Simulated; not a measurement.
## Nudged elastic band run: H₄InNS

Input file:

```yaml
crystal:
  periodic: [false, false, false]
  atoms:
    - { symbol: "N", position_ang: [0.987115, -0.349342, -0.903652] }
    - { symbol: In, position_ang: [-0.624736, 0.677186, -0.162589] }
    - { symbol: S, position_ang: [-1.065597, 0.206583, 2.183112] }
    - { symbol: H, position_ang: [1.227752, -1.234219, -0.444362] }
    - { symbol: H, position_ang: [1.035014, -0.482364, -1.919626] }
    - { symbol: H, position_ang: [-1.479989, 1.914666, -1.004186] }
    - { symbol: H, position_ang: [-0.07956, -0.73251, 2.251314] }
basis:
  gaussian: { orbitals: def2-SVP }
hamiltonian:
  xc: pbe
  dispersion: d4
neb:
  order_check: false
  images: 9
  f_tol: 0.03
  max_iterations: 60
  final_atoms:
    - { symbol: "N", position_ang: [0.68652129, -0.64195701, -1.0180114] }
    - { symbol: In, position_ang: [-0.59421949, 0.70173531, -0.14858784] }
    - { symbol: S, position_ang: [-1.01467548, 0.26151045, 2.20695307] }
    - { symbol: H, position_ang: [1.16727119, -0.34680514, -1.87471152] }
    - { symbol: H, position_ang: [1.36393616, -1.10923865, -0.4059437] }
    - { symbol: H, position_ang: [-1.47977574, 1.90960418, -1.00245912] }
    - { symbol: H, position_ang: [-0.12905894, -0.77484914, 2.24277152] }
  initial_path:
    images:
      - { positions_ang: [[0.987115, -0.349342, -0.903652], [-0.624736, 0.677186, -0.162589], [-1.065597, 0.206583, 2.183112], [1.227752, -1.234219, -0.444362], [1.035014, -0.482364, -1.919626], [-1.479989, 1.914666, -1.004186], [-0.07956, -0.73251, 2.251314]] }
      - { positions_ang: [[0.94600672, -0.42247117, -0.87764786], [-0.64094966, 0.64997316, -0.15343225], [-1.05259295, 0.218336, 2.19686877], [1.10173338, -1.1984228, -0.69812907], [1.16960201, -0.44646909, -1.6945976], [-1.48228638, 1.87727182, -1.0224184], [-0.04151413, -0.67821793, 2.24936741]] }
      - { positions_ang: [[0.90489845, -0.49560033, -0.85164372], [-0.65716333, 0.62276033, -0.1442755], [-1.03958889, 0.230089, 2.21062554], [0.97571475, -1.1626266, -0.95189615], [1.30419003, -0.41057418, -1.46956921], [-1.48458375, 1.83987763, -1.04065079], [-0.00346825, -0.62392585, 2.24742082]] }
      - { positions_ang: [[0.86379017, -0.5687295, -0.82563958], [-0.67337699, 0.59554749, -0.13511874], [-1.02658484, 0.241842, 2.2243823], [0.84969613, -1.1268304, -1.20566322], [1.43877804, -0.37467927, -1.24454081], [-1.48688113, 1.80248345, -1.05888319], [0.03457762, -0.56963378, 2.24547424]] }
      - { positions_ang: [[0.8226819, -0.64185866, -0.79963544], [-0.68959066, 0.56833466, -0.12596199], [-1.01358079, 0.25359501, 2.23813907], [0.72367751, -1.0910342, -1.45943029], [1.57336605, -0.33878435, -1.01951241], [-1.4891785, 1.76508926, -1.07711558], [0.07262349, -0.5153417, 2.24352765]] }
      - { positions_ang: [[0.78157362, -0.71498783, -0.7736313], [-0.70580432, 0.54112182, -0.11680524], [-1.00057674, 0.26534801, 2.25189584], [0.59765888, -1.055238, -1.71319737], [1.70795407, -0.30288944, -0.79448401], [-1.49147588, 1.72769508, -1.09534798], [0.11066937, -0.46104963, 2.24158106]] }
      - { positions_ang: [[0.76256316, -0.70038167, -0.82250732], [-0.68348736, 0.57324452, -0.12316176], [-1.00339648, 0.2645805, 2.24290729], [0.71158134, -0.91355143, -1.7455002], [1.63915049, -0.46415928, -0.71677595], [-1.48913585, 1.7640769, -1.07677021], [0.06272371, -0.52380953, 2.24181915]] }
      - { positions_ang: [[0.74355269, -0.6857755, -0.87138334], [-0.66117039, 0.60536722, -0.12951828], [-1.00621623, 0.26381298, 2.23391873], [0.82550381, -0.77186486, -1.77780303], [1.5703469, -0.62542913, -0.63906789], [-1.48679582, 1.80045872, -1.05819244], [0.01477805, -0.58656943, 2.24205724]] }
      - { positions_ang: [[0.72454223, -0.67116934, -0.92025936], [-0.63885342, 0.63748992, -0.1358748], [-1.00903598, 0.26304547, 2.22493018], [0.93942627, -0.63017828, -1.81010586], [1.50154332, -0.78669897, -0.56135983], [-1.4844558, 1.83684054, -1.03961467], [-0.03316762, -0.64932934, 2.24229534]] }
      - { positions_ang: [[0.70553176, -0.65656317, -0.96913538], [-0.61653646, 0.66961262, -0.14223132], [-1.01185573, 0.26227796, 2.21594162], [1.05334873, -0.48849171, -1.84240869], [1.43273974, -0.94796881, -0.48365177], [-1.48211577, 1.87322236, -1.0210369], [-0.08111328, -0.71208924, 2.24253343]] }
      - { positions_ang: [[0.68652129, -0.64195701, -1.0180114], [-0.59421949, 0.70173531, -0.14858784], [-1.01467548, 0.26151045, 2.20695307], [1.16727119, -0.34680514, -1.87471152], [1.36393616, -1.10923865, -0.4059437], [-1.47977574, 1.90960418, -1.00245912], [-0.12905894, -0.77484914, 2.24277152]] }
```

Command:

```bash
$ dft run input.yaml --threads 1 --pin off --max-ram 2048MiB --backend cpu --events-out ev --progress --plain --runs-dir out
```

Output, in part (warnings, iteration lines, the closing report on the highest movable image, with atoms numbered from 0):

```
NEB end point (image 0): max|allowed force component| = 6.295e-3 eV/Å (the criterion of neb.relax_end_points is 1.000e-2)
NEB end point (image 10): max|allowed force component| = 4.864e-3 eV/Å (the criterion of neb.relax_end_points is 1.000e-2)
NEB iter   1: max|band force component| = 5.072e1 eV/Å  barrier→ = 10.7072 eV  barrier← = 10.7072 eV  Δτ_max = 0.2000 Å  (296 SCF iters)
NEB iter   2: max|band force component| = 3.110e1 eV/Å  barrier→ = 5.6217 eV  barrier← = 5.6217 eV  Δτ_max = 0.2000 Å  (288 SCF iters)
NEB iter   3: max|band force component| = 1.224e1 eV/Å  barrier→ = 1.7271 eV  barrier← = 1.7271 eV  Δτ_max = 0.2000 Å  (265 SCF iters)
NEB iter   4: max|band force component| = 5.652e0 eV/Å  barrier→ = 0.6531 eV  barrier← = 0.6531 eV  Δτ_max = 0.1636 Å  (254 SCF iters)
NEB iter   5: max|band force component| = 1.672e0 eV/Å  barrier→ = 0.2298 eV  barrier← = 0.2299 eV  Δτ_max = 0.0765 Å  (251 SCF iters)
NEB iter   6: max|band force component| = 6.693e-1 eV/Å  barrier→ = 0.2119 eV  barrier← = 0.2119 eV  Δτ_max = 0.0582 Å  (244 SCF iters)
NEB iter   7: max|band force component| = 3.769e-1 eV/Å  barrier→ = 0.2110 eV  barrier← = 0.2110 eV  CI = image 5  Δτ_max = 0.0296 Å  (245 SCF iters)
NEB iter   8: max|band force component| = 6.794e-2 eV/Å  barrier→ = 0.2105 eV  barrier← = 0.2106 eV  CI = image 5  Δτ_max = 0.0306 Å  (245 SCF iters)
NEB iter   9: max|band force component| = 7.139e-2 eV/Å  barrier→ = 0.2105 eV  barrier← = 0.2105 eV  CI = image 5  Δτ_max = 0.0077 Å  (227 SCF iters)
NEB iter  10: max|band force component| = 2.893e-2 eV/Å  barrier→ = 0.2105 eV  barrier← = 0.2105 eV  CI = image 5  Δτ_max = 0.0000 Å  (467 SCF iters)
Total energy: -17553.72368181 eV, -645.0874469654 hartree
Atom 0 at     0.940931    -0.689287    -0.712928 Å, force     0.001235     0.000043    -0.005608 eV/Å
Atom 1 at    -0.601753     0.621998    -0.142894 Å, force     0.001388    -0.002162    -0.000816 eV/Å
Atom 2 at    -1.032160     0.320848     2.224353 Å, force     0.000925    -0.000321    -0.000121 eV/Å
Atom 3 at     0.597528    -1.276394    -1.491691 Å, force     0.000115     0.001949     0.003773 eV/Å
Atom 4 at     1.696870    -0.133393    -1.147202 Å, force    -0.002832    -0.000593     0.002738 eV/Å
Atom 5 at    -1.541634     1.790278    -1.023147 Å, force     0.000012     0.000453     0.000085 eV/Å
Atom 6 at    -0.059783    -0.634049     2.293520 Å, force    -0.000843     0.000632    -0.000051 eV/Å
Dipole moment:     0.144324     0.012997    -0.501861 e Å
```

The run converged. A vibrational analysis at the climbing image gives one clearly imaginary mode, 250i cm⁻¹: a first-order saddle point.

Final band (atoms are numbered from 1 in the order of the input):

```csv
image,path coordinate (Å),energy (kcal/mol),dihedral H5–N1–In2–S3 (°)
0,0.00,0.0,158
1,0.37,0.4,172
2,0.74,1.6,-173
3,1.11,3.1,-158
4,1.49,4.4,-142
5,1.86,4.9,-124
6,2.23,4.4,-106
7,2.60,3.1,-86
8,2.96,1.6,-65
9,3.33,0.4,-44
10,3.70,0.0,-26
```

Time of the run: 2.4 min on 1 thread of Intel(R) Xeon(R) Platinum 8488C (Sapphire Rapids) (shared host), peak memory 0.13 GiB.
